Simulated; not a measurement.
Species: Hs3+. Configuration: [Rn] 5f14 6d(3/2: 4, 5/2: 0) 7s1 (the NIST ground configuration). All-electron calculation, Dirac Kohn-Sham, relativistic LDA (MacDonald-Vosko exchange, VWN5 correlation), spin-unpolarised, spherical densities, finite nucleus; Fermi nuclear charge, rms radius 5.97 fm (estimated from 0.836 A^(1/3) + 0.57 fm). Program: a radial shooting solver on a logarithmic mesh with Libxc functionals.

Normalised radial functions P(r) = r R(r) (large component), r in bohr:

| r | 6s1/2 | 6d3/2 | 6d5/2 |
|---|---|---|---|
| 0.0006291 | 0.0996 | 0.0000 | 0.0000 |
| 0.0007383 | 0.1084 | 0.0000 | 0.0000 |
| 0.0008595 | 0.1172 | 0.0001 | 0.0000 |
| 0.001001 | 0.1262 | 0.0001 | 0.0000 |
| 0.001165 | 0.1354 | 0.0001 | 0.0000 |
| 0.001367 | 0.1450 | 0.0001 | 0.0000 |
| 0.001591 | 0.1538 | 0.0002 | 0.0000 |
| 0.001853 | 0.1620 | 0.0003 | 0.0001 |
| 0.002157 | 0.1693 | 0.0003 | 0.0001 |
| 0.002511 | 0.1751 | 0.0005 | 0.0002 |
| 0.002946 | 0.1791 | 0.0007 | 0.0002 |
| 0.00343 | 0.1800 | 0.0009 | 0.0004 |
| 0.003993 | 0.1774 | 0.0013 | 0.0006 |
| 0.004649 | 0.1704 | 0.0019 | 0.0008 |
| 0.005455 | 0.1571 | 0.0027 | 0.0013 |
| 0.006351 | 0.1379 | 0.0037 | 0.0020 |
| 0.007393 | 0.1115 | 0.0053 | 0.0029 |
| 0.008607 | 0.0772 | 0.0074 | 0.0044 |
| 0.01002 | 0.0351 | 0.0104 | 0.0065 |
| 0.01176 | -0.0170 | 0.0148 | 0.0097 |
| 0.01369 | -0.0720 | 0.0205 | 0.0140 |
| 0.01594 | -0.1290 | 0.0283 | 0.0201 |
| 0.01855 | -0.1829 | 0.0387 | 0.0285 |
| 0.02177 | -0.2292 | 0.0529 | 0.0404 |
| 0.02534 | -0.2544 | 0.0702 | 0.0554 |
| 0.0295 | -0.2526 | 0.0914 | 0.0742 |
| 0.03435 | -0.2164 | 0.1160 | 0.0969 |
| 0.03999 | -0.1418 | 0.1431 | 0.1228 |
| 0.04693 | -0.0254 | 0.1714 | 0.1514 |
| 0.05463 | 0.1078 | 0.1938 | 0.1762 |
| 0.0636 | 0.2382 | 0.2059 | 0.1933 |
| 0.07404 | 0.3326 | 0.2005 | 0.1958 |
| 0.08688 | 0.3541 | 0.1685 | 0.1748 |
| 0.1011 | 0.2743 | 0.1083 | 0.1264 |
| 0.1177 | 0.0972 | 0.0203 | 0.0494 |
| 0.1371 | -0.1401 | -0.0853 | -0.0491 |
| 0.1596 | -0.3642 | -0.1886 | -0.1523 |
| 0.1873 | -0.4866 | -0.2644 | -0.2378 |
| 0.218 | -0.4208 | -0.2755 | -0.2673 |
| 0.2538 | -0.1676 | -0.2090 | -0.2247 |
| 0.2955 | 0.1990 | -0.0683 | -0.1070 |
| 0.3467 | 0.5506 | 0.1269 | 0.0733 |
| 0.4037 | 0.6903 | 0.3017 | 0.2496 |
| 0.4699 | 0.5469 | 0.4054 | 0.3721 |
| 0.5471 | 0.1441 | 0.3936 | 0.3929 |
| 0.6369 | -0.3856 | 0.2558 | 0.2929 |
| 0.7474 | -0.8858 | 0.0051 | 0.0764 |
| 0.8701 | -1.1620 | -0.2773 | -0.1875 |
| 1.013 | -1.1965 | -0.5418 | -0.4510 |
| 1.179 | -1.0331 | -0.7398 | -0.6646 |
| 1.384 | -0.7513 | -0.8471 | -0.8005 |
| 1.611 | -0.4785 | -0.8493 | -0.8342 |
| 1.875 | -0.2629 | -0.7698 | -0.7834 |
| 2.183 | -0.1234 | -0.6352 | -0.6694 |
| 2.542 | -0.0487 | -0.4764 | -0.5205 |
| 2.983 | -0.0148 | -0.3146 | -0.3577 |
| 3.472 | -0.0038 | -0.1880 | -0.2227 |
| 4.042 | -0.0008 | -0.0981 | -0.1215 |
| 4.706 | -0.0001 | -0.0438 | -0.0570 |
| 5.522 | 0.0000 | -0.0154 | -0.0213 |
| 6.429 | 0.0000 | -0.0046 | -0.0068 |
| 7.484 | 0.0000 | -0.0011 | -0.0017 |

6s1/2: eigenvalue -134.10 eV, 5 radial nodes at r = 0.0112, 0.0484, 0.126, 0.273, 0.571 bohr, <r> = 1.03 bohr, 90 % of the charge inside 1.45 bohr. 6d3/2: eigenvalue -35.286 eV, 3 radial nodes at r = 0.121, 0.313, 0.749 bohr, <r> = 1.76 bohr, 90 % of the charge inside 2.61 bohr. 6d5/2 (empty): eigenvalue -32.821 eV, 3 radial nodes at r = 0.127, 0.326, 0.783 bohr, <r> = 1.86 bohr, 90 % of the charge inside 2.75 bohr.

Cost: the run behind this needed 0.23 s of wall time on one thread (processor not recorded).
